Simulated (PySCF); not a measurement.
Intended: F₂Sr, charge -1, doublet, at a GFN2-xTB geometry (such geometries of metal compounds can be far from the true shape) (a state made from the parent by changing its charge; the spin is typed, not shown lowest) (core potentials on Sr) (in this run its highest filled SCF level lies above zero, so its values depend strongly on the basis, on diffuse functions most of all), PySCF with CAMB3LYP/def2-SVP, TDA.

PySCF was given this input:
```python
from pyscf import gto, scf, dft, tdscf

mol = gto.M(
    atom='''
Sr    0.07648453    0.00420112   -0.01095842
F    -0.42259801    1.47025293   -1.23238264
F     0.09966334   -1.48799101    1.27865152
''',
    basis='def2-svp',
    ecp={'Sr': 'def2-svp'},
    charge=-1,
    spin=1,
    verbose=4,
)

mf = dft.UKS(mol)
mf.xc = 'camb3lyp'
mf.max_cycle = 2
mf.kernel()
td = mf.TDA()
td.nstates = 5
td.kernel()
td.analyze(verbose=3)
```

Output, abridged:

```
SCF conv_tol = 1e-09
SCF conv_tol_grad = None
SCF max_cycles = 2
direct_scf = True
direct_scf_tol = 1e-13
number electrons alpha = 15  beta = 14
XC library pyscf.dft.libxc version 7.1.2
    S. Lehtola, C. Steigemann, M. J. T. Oliveira, and M. A. L. Marques,  SoftwareX 7, 1–5 (2018)
XC functionals = camb3lyp
    T. Yanai, D. P. Tew, and N. C. Handy,  Chem. Phys. Lett. 393, 51 (2004)
radial grids:
    Treutler-Ahlrichs [JCP 102, 346 (1995); DOI:10.1063/1.469408] (M4) radial grids

becke partition: Becke, JCP 88, 2547 (1988); DOI:10.1063/1.454033
pruning grids: <function nwchem_prune>
grids dens level: 3
symmetrized grids: False
atomic radii adjust function: <function treutler_atomic_radii_adjust>
small_rho_cutoff = 0
Set gradient conv threshold to 3.16228e-05
tot grids = 50440
init E= -218.199307437348

cycle= 1 E= -229.450942540212  delta_E= -11.3  |g|= 1.29  |ddm|= 4.26
cycle= 2 E= -228.463954922938  delta_E= 0.987  |g|= 2.21  |ddm|= 4.15
SCF not converged.
SCF energy = -228.463954922938 after 2 cycles  <S^2> = 0.75219589  2S+1 = 2.0021947

******** <class 'pyscf.tdscf.uks.TDA'> for <class 'pyscf.dft.uks.UKS'> ********
nstates = 5
deg_eia_thresh = 1.000e-03
wfnsym = None
conv_tol = 1e-05
eigh lindep = 1e-12
eigh level_shift = 0
eigh max_cycle = 100

WARN: Ground state SCF is not converged

Traceback (most recent call last):
  File "input.py", line 22, in <module>
  File "site-packages/pyscf/tdscf/uhf.py", line 771, in kernel
  File "site-packages/pyscf/tdscf/_lr_eig.py", line 150, in eigh
RuntimeError: Not enough eigenvalues
```

### Question
What went wrong, and how is it mended?

### Answer
The response ran on an unconverged SCF. The run stops with an error: `RuntimeError: Not enough eigenvalues`. Mend: converge the SCF first.
```diff
 mf.xc = 'camb3lyp'
-mf.max_cycle = 2
 mf.kernel()
```
The mended run converges to -230.27715 Eh.
